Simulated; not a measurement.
Results of a calculation; reference values are marked as such.
Species: Mo V. Configuration: [Kr] 4d2 (the NIST ground configuration). Code: a radial shooting solver on a logarithmic mesh with Libxc functionals. Model: Dirac Kohn-Sham, PBE, spin-unpolarised, spherical densities, point nucleus; open shells are shared between the two j in proportion to 2j + 1.

Radial electron density D(r) = 4 pi r^2 rho(r):

r (bohr),D(r) (e/bohr)
0.001198,1.159
0.001585,1.911
0.002114,3.163
0.002797,5.088
0.003701,8.036
0.004936,12.53
0.006531,18.68
0.008642,26.68
0.01153,36.30
0.01525,45.48
0.02018,51.97
0.02691,53.29
0.03561,49.47
0.04712,45.42
0.06284,48.46
0.08315,59.08
0.11,65.61
0.1467,56.47
0.1942,42.60
0.2569,43.33
0.3426,50.07
0.4533,39.10
0.5998,19.37
0.8,11.39
1.059,11.00
1.401,7.257
1.868,2.534
2.472,0.5204
3.27,0.06232
4.362,0.003140

D(r) has 4 maxima, at r = 0.0248, 0.109, 0.343, 0.946 bohr, and minima at 0.0498, 0.219, 0.867 bohr, inside which lie 2.06, 11.07, 29.52 electrons.

The calculation behind this needed 0.14 s on one thread (processor not recorded).
